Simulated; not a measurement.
The numbers below are computed, except where a source is named.
All-electron atom: Fr V in [Hg] 6p3. Level of theory: scalar-relativistic Kohn-Sham, SCAN, spin-unpolarised, spherical densities, finite nucleus; meta-GGA in the generalised Kohn-Sham scheme; Fermi nuclear charge, rms radius 5.6951 fm (a radial shooting solver on a logarithmic mesh with Libxc functionals).

Radial electron density D(r) = 4 pi r^2 rho(r):

r (bohr),D(r) (e/bohr)
0.001438,26.91
0.001674,32.65
0.001949,39.35
0.002269,47.04
0.002642,55.71
0.003075,65.26
0.00358,75.50
0.004168,86.09
0.004852,96.54
0.005649,106.2
0.006629,114.8
0.007717,120.6
0.008984,123.4
0.01046,123.1
0.01218,119.9
0.01417,115.2
0.0165,110.7
0.01921,109.1
0.02236,112.6
0.02603,122.4
0.03031,137.3
0.03528,153.5
0.04108,165.4
0.04782,167.7
0.05567,159.2
0.06481,144.8
0.07545,133.6
0.08783,134.0
0.1023,145.6
0.119,158.1
0.1386,156.8
0.1613,137.0
0.1878,110.0
0.2186,94.44
0.2545,97.99
0.2963,109.2
0.345,109.3
0.4016,91.01
0.4675,64.64
0.5443,44.65
0.6336,35.50
0.7376,32.15
0.8656,27.94
1.008,21.40
1.173,14.69
1.366,9.861
1.59,6.810
1.851,4.721
2.155,3.039
2.508,1.656
2.92,0.7207
3.4,0.2388
3.958,0.05772
4.607,0.009785
5.364,0.001107

D(r) has 4 maxima, at r = 0.00950, 0.0456, 0.128, 0.321 bohr, and minima at 0.0189, 0.0811, 0.228 bohr, inside which lie 1.86, 10.91, 30.04 electrons.

Timing: the calculation behind this took 0.16 s on one thread of AMD EPYC 7R43. The host was shared, so the time is rough.
